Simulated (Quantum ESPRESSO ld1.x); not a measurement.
Values are calculated unless marked as measured or tabulated.
Es2+, 97 electrons, occupied as [Rn] 5f11.

Level of theory: Dirac Kohn-Sham, PW91, spin-unpolarised, spherical densities, point nucleus; open shells fill j = l - 1/2 first (ld1.x of Quantum ESPRESSO 7.5).

Energy parts (eV):
total: -925432
kinetic: 1191097
electron-nucleus: -2441480
Hartree: 339997
exchange-correlation: -15046

Orbitals (lengths in bohr, moments of r in powers of bohr):
\begin{tabular}{lrrr}
orbital & occ. & eigenvalue (eV) & <r^4> \\ \hline
1s1/2 & 2 & -138995.382 & 1.303e-07 \\
2s1/2 & 2 & -26718.931 & 0.00001700 \\
2p1/2 & 2 & -25809.308 & 9.510e-06 \\
2p3/2 & 4 & -20250.353 & 0.00002060 \\
3s1/2 & 2 & -6907.295 & 0.0006043 \\
3p1/2 & 2 & -6496.605 & 0.0005062 \\
3p3/2 & 4 & -5190.963 & 0.0008868 \\
3d3/2 & 4 & -4565.681 & 0.0005502 \\
3d5/2 & 6 & -4313.367 & 0.0006422 \\
4s1/2 & 2 & -1841.917 & 0.01183 \\
4p1/2 & 2 & -1653.502 & 0.01184 \\
4p3/2 & 4 & -1300.674 & 0.01948 \\
4d3/2 & 4 & -1008.872 & 0.01957 \\
4d5/2 & 6 & -946.013 & 0.02231 \\
4f5/2 & 6 & -561.497 & 0.02107 \\
4f7/2 & 8 & -544.154 & 0.02242 \\
5s1/2 & 2 & -431.613 & 0.1951 \\
5p1/2 & 2 & -354.695 & 0.2269 \\
5p3/2 & 4 & -264.173 & 0.3788 \\
5d3/2 & 4 & -153.086 & 0.5919 \\
5d5/2 & 6 & -139.703 & 0.6887 \\
5f5/2 & 6 & -19.756 & 5.615 \\
5f7/2 & 5 & -17.969 & 6.843 \\
6s1/2 & 2 & -72.358 & 4.843 \\
6p1/2 & 2 & -49.770 & 7.919 \\
6p3/2 & 4 & -35.926 & 16.19 \\
\end{tabular}

The highest occupied level is 5f7/2 at -17.969 eV. The density falls to 0.001 e/bohr^3 at r = 3.56 bohr. For comparison, the ionisation energy in NIST's Atomic Spectra Database is 22.7 eV (semi-empirical). In exact Kohn-Sham theory the highest level is minus the ionisation energy, but local and semilocal functionals leave it too shallow, through self-interaction and a potential that decays too fast; potentials with the right tail come closer. Summed over all electrons, <r^2> = 53.44 bohr^2, which gives a Langevin (diamagnetic) susceptibility term of -42.3 x 10^-6 cm^3/mol.

Beside tabulated values, note that spin-unpolarised runs miss the spin-polarisation part of the exchange energy of open shells.

The calculation behind this took 1.2 s on one thread (processor not recorded).
